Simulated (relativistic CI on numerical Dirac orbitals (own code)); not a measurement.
Line list: Electric-dipole lines, Bk LXXXIV

Calculated at this level of theory: Dirac-Coulomb-Breit CI, orbitals from a KLI potential per configuration, QED by a radiative potential, unscaled Slater integrals (own radial code, finite nucleus).

Configuration list (outside the closed core [Ne]): 3s2 3p2, 3s2 3p 3d, 3s 3p3, 3s2 3d2, 3p4, 3s 3p2 3d, 3p2 3d2, 3s 3p 3d2, 3p3 3d, 3s2 3d 4s, 3s2 3d 4p, 3s2 3p 4s, 3s 3p 3d 4s, 3s2 3p 4p, 3p3 4s, 3s 3p 3d 4p. Levels of other configurations are missing.

| λ vac (nm) | Lower | Upper | A (s⁻¹) | log gf | S velocity/length |
| --- | --- | --- | --- | --- | --- |
| 0.69925 | 3s2 3p 3d 3F°_2 [6] | 3s2 3d2 3F_2 [46] | 2.47e+13 | -0.04 | 0.98 |
| 0.70598 | 3s 3p3 3P°_2 [4] | 3s 3p2 3d 3F_2 [42] | 1.35e+13 | -0.30 | 1.00 |
| 0.71140 | 3s2 3p 3d 3P°_2 [10] | 3s2 3d2 3P_1 [77] | 5.30e+13 | 0.08 | 0.96 |
| 0.71192 | 3s 3p2 3d 3D_1 [8] | 3s 3p 3d2 3P°_1 [72] | 3.84e+13 | -0.06 | 0.97 |
| 0.71236 | 3s2 3p2 3P_0 [1] | 3s2 3p 3d 3D°_1 [7] | 6.32e+13 | 0.16 | 1.02 |
| 0.71263 | 3s2 3p2 3P_1 [2] | 3s 3p3 1D°_2 [25] | 1.74e+13 | -0.18 | 1.02 |
| 0.71301 | 3s 3p2 3d 3D_2 [13] | 3s 3p 3d2 3D°_1 [101] | 5.67e+13 | 0.11 | 0.92 |
| 0.71381 | 3s2 3p2 3P_1 [2] | 3s2 3p 3d 3P°_1 [24] | 5.39e+13 | 0.09 | 1.01 |
| 0.71399 | 3s2 3p 3d 3P°_2 [10] | 3s2 3d2 3P_2 [76] | 4.19e+13 | 0.20 | 1.00 |
| 0.71441 | 3s 3p2 3d 3D_2 [9] | 3s 3p 3d2 3D°_2 [73] | 5.44e+13 | 0.32 | 0.96 |
| 0.71478 | 3s2 3p 3d 3D°_1 [7] | 3s2 3d2 3P_0 [47] | 1.04e+14 | -0.10 | 0.95 |
| 0.71635 | 3s 3p3 1P°_1 [5] | 3s 3p2 3d 3D_1 [44] | 6.06e+13 | 0.15 | 1.01 |
| 0.71653 | 3s2 3p 3d 3F°_3 [11] | 3s2 3d2 1G_4 [75] | 4.49e+13 | 0.49 | 1.05 |
| 0.71763 | 3s2 3p2 1D_2 [3] | 3s 3p3 1D°_2 [25] | 5.25e+13 | 0.31 | 1.01 |
| 0.71795 | 3s 3p2 3d 3D_3 [12] | 3s 3p 3d2 3F°_4 [97] | 4.62e+13 | 0.51 | 1.02 |
| 0.71850 | 3s 3p2 3d 3G_4 [31] | 3s 3p 3d2 3F°_4 [154] | 3.48e+13 | 0.38 | 0.99 |
| 0.71876 | 3s 3p3 3P°_2 [4] | 3s 3p2 3d 3D_2 [40] | 3.81e+13 | 0.17 | 1.02 |
| 0.71896 | 3s 3p3 1P°_1 [5] | 3s 3p2 3d 3F_2 [42] | 1.50e+13 | -0.24 | 1.02 |
| 0.71955 | 3s2 3p 3d 3P°_2 [10] | 3s2 3d2 3F_3 [74] | 1.81e+13 | -0.01 | 1.03 |
| 0.71965 | 3s 3p2 3d 3D_2 [13] | 3s 3p 3d2 3G°_3 [100] | 3.61e+13 | 0.29 | 1.02 |
| 0.72031 | 3s 3p2 3d 3D_2 [13] | 3s 3p 3d2 3D°_2 [99] | 3.93e+13 | 0.18 | 0.97 |
| 0.72104 | 3s2 3p 3d 3F°_3 [11] | 3s2 3d2 3F_3 [74] | 3.63e+13 | 0.30 | 1.00 |
| 0.72163 | 3s 3p2 3d 3D_3 [12] | 3s 3p 3d2 3P°_2 [96] | 2.45e+13 | -0.02 | 0.93 |
| 0.72198 | 3s 3p2 3d 3D_3 [12] | 3s 3p 3d2 5D°_3 [95] | 3.67e+13 | 0.30 | 0.98 |
| 0.72253 | 3s2 3p 3d 3F°_2 [6] | 3s 3p2 3d 3F_2 [42] | 1.99e+13 | -0.11 | 1.01 |
| 0.72310 | 3s 3p3 3P°_2 [4] | 3s 3p2 3d 3P_1 [36] | 2.42e+13 | -0.24 | 1.01 |
| 0.72573 | 3s2 3p2 1D_2 [3] | 3s2 3p 3d 3F°_3 [22] | 2.70e+13 | 0.17 | 1.03 |
| 0.72619 | 3s 3p3 3P°_2 [4] | 3s 3p2 3d 3D_3 [35] | 2.29e+13 | 0.10 | 1.04 |
| 0.72966 | 3s2 3p2 3P_2 [14] | 3s 3p3 1P°_1 [118] | 4.72e+13 | 0.05 | 1.00 |
| 0.73011 | 3s2 3p 3d 3D°_1 [7] | 3s2 3d2 3F_2 [46] | 6.95e+13 | 0.44 | 1.03 |
| 0.73085 | 3s 3p2 3d 3G_5 [51] | 3p3 3d 3G°_5 [177] | 3.06e+13 | 0.43 | 1.00 |
| 0.73483 | 3s2 3p 3d 3F°_4 [34] | 3s 3p2 3d 3F_4 [151] | 3.85e+13 | 0.45 | 1.01 |
| 0.73559 | 3s2 3p 3d 3F°_3 [11] | 3s 3p2 3d 3D_2 [69] | 2.70e+13 | 0.04 | 0.96 |
| 0.73696 | 3s2 3p 3d 3F°_4 [34] | 3s 3p2 3d 3D_3 [149] | 3.29e+13 | 0.27 | 0.94 |
| 0.73782 | 3s 3p2 3d 3D_2 [9] | 3p3 3d 3F°_3 [64] | 3.16e+13 | 0.26 | 1.04 |
| 0.73807 | 3s2 3p 3d 3F°_2 [6] | 3s 3p2 3d 3D_1 [39] | 3.18e+13 | -0.11 | 0.96 |
| 0.73822 | 3s 3p3 1D°_2 [25] | 3s 3p2 3d 3F_2 [133] | 5.77e+13 | 0.37 | 1.00 |
| 0.73831 | 3s2 3p2 1D_2 [3] | 3s 3p3 3P°_1 [21] | 3.30e+13 | -0.09 | 0.99 |
| 0.73879 | 3s2 3p 3d 3F°_2 [6] | 3s 3p2 3d 3G_3 [38] | 2.81e+13 | 0.21 | 1.05 |
| 0.74021 | 3s2 3p 3d 3F°_3 [22] | 3s 3p2 3d 3F_3 [129] | 4.28e+13 | 0.39 | 1.01 |
| 0.74884 | 3s 3p3 1D°_2 [25] | 3s 3p2 3d 3F_3 [129] | 2.84e+13 | 0.22 | 1.06 |
| 0.75157 | 3s2 3d2 3F_2 [46] | 3s 3p 3d2 3G°_3 [164] | 7.21e+13 | 0.63 | 1.05 |
| 0.75240 | 3s2 3p2 3P_2 [14] | 3s 3p3 3P°_2 [117] | 2.77e+13 | 0.07 | 1.01 |
| 0.75301 | 3s2 3p 3d 3P°_2 [10] | 3s 3p2 3d 3D_3 [61] | 1.61e+13 | -0.02 | 1.03 |
| 2.0240 | 3s2 3p2 1D_2 [3] | 3s2 3p 3d 3F°_3 [11] | 1.09e+12 | -0.33 | 1.06 |

Terms are leading LS components. Brackets give the number of a level in order of energy, since labels repeat. The list gives strong lines, with weight on those to low levels, among the lowest 200 of 552 levels, so that lines to higher ones, which can be the strongest, are missing. Levels whose partners in the same complex of configurations lie outside the list can be far off, and so can their lines. Rates are taken at the computed energies, electric ones in the length gauge. A velocity-to-length ratio far from 1 marks an uncertain rate.

At this charge energies of transitions that change n are usually good to better than 1 %, and those within a shell (Δn = 0) to a few per cent.

LS names give the leading component of a level, which can be under half, so a name can repeat, a term be missing and a line seem to break the LS rules.

Run time: the run behind this took 0.77 s on one thread (processor not recorded).
